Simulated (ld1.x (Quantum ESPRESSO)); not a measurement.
## Pseudopotential generation for Eu (Z = 63): TM, PBE, non-relativistic.

europium, norm-conserving Troullier–Martins (Kleinman–Bylander form), made with ld1.x (Quantum ESPRESSO) 7.5 (PBE, non-relativistic). Core [Kr] 4d10 5s2, reference 4f7 5p6 5d0 6s0.5 6p0 (charge +1.5). Waves: 5p (bound): rc 2.10 bohr; 5d (bound, empty): rc 2.60 bohr; 4f (bound): rc 1.05 bohr; 6s (bound): rc 3.00 bohr. Local part: the s channel. Core correction: Bessel-smoothed model core inside 0.75 bohr.

Does the generator finish with these settings?

No. ld1.x (Quantum ESPRESSO) 7.5 stopped with "run_pseudo: Errors in PS-KS equation": the pseudo-atom solver did not find the valence states with the expected number of nodes, which is the usual sign of a ghost state.

Timing: the calculation behind this lasted 0.35 s of wall time on one thread (processor not recorded).
